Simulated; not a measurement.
The numbers below are computed, except where a source is named.
Species: Nb V. Configuration: [Ar] 3d10 4s1.5 4p6 4d1 5d0.5 (fractional occupations, a model configuration). Level of theory: scalar-relativistic Kohn-Sham, LDA (Slater exchange, Perdew-Wang correlation), spin-polarised, spherical densities, finite nucleus; open shells are filled with parallel spins first (spin-orbit coupling, left out, can overturn this in heavy ions); Fermi nuclear charge, rms radius 4.324 fm (a radial shooting solver on a logarithmic mesh with Libxc functionals).

X-ray form factor f0, the Fourier transform of the density (f0(0) = 37):

| sin(theta)/lambda (1/angstrom) | f0 (electrons) |
|---|---|
| 0.05 | 36.516 |
| 0.1 | 35.262 |
| 0.15 | 33.589 |
| 0.2 | 31.713 |
| 0.25 | 29.744 |
| 0.3 | 27.783 |
| 0.4 | 24.240 |
| 0.5 | 21.410 |
| 0.6 | 19.150 |
| 0.8 | 15.483 |
| 1 | 12.402 |
| 1.25 | 9.441 |
| 1.5 | 7.528 |
| 2 | 5.677 |

Run time: the run behind this took 0.2 s of wall time on one thread (processor not recorded).
